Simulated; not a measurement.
Calculated with an electronic-structure code (gas phase, PBE0-D4/def2-TZVP geometries, no zero-point term in ΔE). CCSD(T)/CBS is the MP2 limit (def2-TZVPP, def2-QZVPP) plus CCSD(T) − MP2 in def2-TZVPP, frozen cores. This one scheme is used for every species. def2 core potentials past Kr. For Sn outer-core shells are correlated without core-valence functions, which leaves a few kJ/mol of doubt a bond. One conformer a species, not always the lowest.

Reaction (cleavage of the Al–Si bond): `[CH3][AlH][SiH2][SnH3]` + `C#CO` → `C#C[O][AlH][CH3]` + `[SiH3][SnH3]`

```json
{"species": "`[CH3][AlH][SiH2][SnH3]`", "CCSD(T)/CBS(def2) energy (Eh)": "-788.56625"}
{"species": "`C#CO`", "CCSD(T)/CBS(def2) energy (Eh)": "-152.38380"}
{"species": "`C#C[O][AlH][CH3]`", "CCSD(T)/CBS(def2) energy (Eh)": "-434.32296"}
{"species": "`[SiH3][SnH3]`", "CCSD(T)/CBS(def2) energy (Eh)": "-506.68362"}
```

Problem. Work out ΔE.

Solution. ΔE = (-434.32296) + (-506.68362) − (-788.56625) − (-152.38380) = -0.05653 Eh = -35.5 kcal/mol.

Largest T1 diagnostic among the species: 0.013.

From PBE to PBE0 (25 % exact exchange), in def2-TZVPP and without D4, ΔE moves by −0.9 kcal/mol. In def2-TZVPP, CCSD(T) changes the Hartree–Fock value by +4.7 kcal/mol (the triples alone add +0.6 kcal/mol) and MP2 changes it by +2.6 kcal/mol.

Wall-clock times of runs on species here (5 to 13 atoms): PBE0-D4/def2-TZVPP single point (4 runs), 0.45 to 4.3 s each; CCSD(T)/def2-TZVPP single point (4 runs), 2.7 s to 9.4 min each. They ran on 2 to 4 threads of Arm Neoverse V1 or Arm Neoverse V2 (where recorded). Some hosts were shared, and the program was a development build.
